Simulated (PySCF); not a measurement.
B(F)(Me)2(NH3) (C₂H₉BFN), SMILES CB(C)F.N (of its parts, which are bonded in the computed structure), neutral, multiplicity 1.

The structure is a stationary point at B3LYP-D3(BJ)/def2-SVP.

All values below come from ωB97X/def2-TZVP (PySCF).

Symmetry labels are those of the subgroup Cs that the program uses (full group Cs).

List the valence orbital energies around the gap with their symmetry. (An estimate is asked for; the answer gives what the named calculation found.)


| orbital | symmetry | energy (eV) |
|---|---|---|
| HOMO−7 | A" | -13.84 |
| HOMO−6 | A' | -13.69 |
| HOMO−5 | A' | -12.83 |
| HOMO−4 | A' | -12.58 |
| HOMO−3 | A" | -12.51 |
| HOMO−2 | A" | -12.18 |
| HOMO−1 | A' | -11.04 |
| HOMO | A" | -9.88 |
| LUMO | A' | 2.07 |
| LUMO+1 | A' | 3.72 |
| LUMO+2 | A" | 3.88 |
| LUMO+3 | A' | 4.10 |
